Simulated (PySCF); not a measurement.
Bonds: Ge1-C2, Ge1-C9, C2-C3, C9-C10. Ge1 carries H16, H17; C2 carries H4, H5; C3 carries H6, H7, H8; C9 carries H11, H12; C10 carries H13, H14, H15.

Geometry: PBE0-D3(BJ)/def2-SVP; GIAO shifts from PySCF 2.14.0 with density-fitted response routines, gas phase, non-relativistic, averaged over equivalent atoms.

At PBE0/pcSseg-1 (pcSseg-2 on Ge) (191 basis functions, 32 s wall time on 1 thread of an Arm Neoverse V2, shared host):
| atoms | δ (ppm) |
| --- | --- |
| C3/C10 | 12.6 |
| C2/C9 | 7.7 |
| H16/H17 | 3.82 |
| H6/H7/H8/H13/H14/H15 | 1.16 |
| H4/H5/H11/H12 | 0.76 |

Scale: ¹³C (σref 184.41) and ¹H (σref 31.27) vs TMS (reference shieldings calculated alike).

Problem. Estimate the result of repeating the calculation with B3LYP/pcSseg-1 (pcSseg-2 on Ge).

Solution. 
```tsv
atoms	δ at B3LYP/pcSseg-1 (pcSseg-2 on Ge)	change
C3/C10	13.3	+0.7
C2/C9	9.7	+2.0
H16/H17	3.78	-0.04
H6/H7/H8/H13/H14/H15	1.19	+0.03
H4/H5/H11/H12	0.79	+0.03
```

Chemical shifts δ = σref − σ; ¹³C (179.24 ppm) and ¹H (31.38 ppm) against TMS, all at this level.

The largest change is at C2/C9 (carbon bonded to C, Ge, 2 H). Cost: 191 basis functions, 23 s wall time on 1 thread of an Arm Neoverse V2, shared host.

Relativistic effects, spin–orbit coupling among them, are left out; they matter for Ge and for the light atoms bonded to it.
